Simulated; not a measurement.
Two isomers of C2H3FOSi: A = `C#C[SiH](O)F`, B = `F[SiH]1C=CO1`.

Calculated with an electronic-structure code (gas phase, PBE0-D4/def2-TZVP geometries, no zero-point term in ΔE). CCSD(T)/CBS adds triple-zeta CCSD(T) − MP2 to the extrapolated MP2 energy (def2 sets, frozen cores). DFT in def2-TZVPP. B3LYP here is the variant with VWN-RPA as its local correlation; programs differ in this. Each species was taken in one conformer, which may not be the lowest.

Task: Which is lower in electronic energy at CCSD(T)/CBS, and by how much? (An estimate is asked.)

Result: Computed: A, by 9.4 kcal/mol.

Task: Give E(B) − E(A) in kcal/mol with CCSD/def2-TZVPP, PBE-D4, B3LYP, PBE0-D4, BLYP-D4, r2SCAN-D4, HF/def2-TZVPP. (An estimate is asked.)

Result: The calculation gave: CCSD/def2-TZVPP 9.6, PBE-D4 1.2, B3LYP 8.4, PBE0-D4 1.1, BLYP-D4 8.9, r2SCAN-D4 3.7, HF/def2-TZVPP 12.9. None reverses the order clearly.

Task: Does the order hold for the free energy at 298.15 K (harmonic terms from PBE0-D4)? (Estimate.)

Result: The calculation gave: Yes: G(B) − G(A) = +12.1 kcal/mol, for one conformer each.

Largest T1 diagnostic: 0.014.

From BLYP to BHLYP (50 % exact exchange), in def2-TZVPP and without D4, E(B) − E(A) moves by −1.0 kcal/mol. In def2-TZVPP, CCSD(T) changes the Hartree–Fock value by −3.9 kcal/mol (the triples alone add −0.7 kcal/mol) and MP2 changes it by −2.6 kcal/mol.

Wall-clock times of runs on species here (8 atoms): BLYP-D4/def2-TZVPP single point (2 runs), 2.8 s each; PBE0-D4/def2-TZVPP single point (2 runs), 3.4 to 3.6 s each; PBE0-D4/def2-TZVP relaxation (2 runs), 39 to 43 s each; PBE0-D4/def2-TZVP vibrational analysis (2 runs), 2.5 min each. They ran on 2 threads of Arm Neoverse V1. The hosts were shared, and the program was a development build.
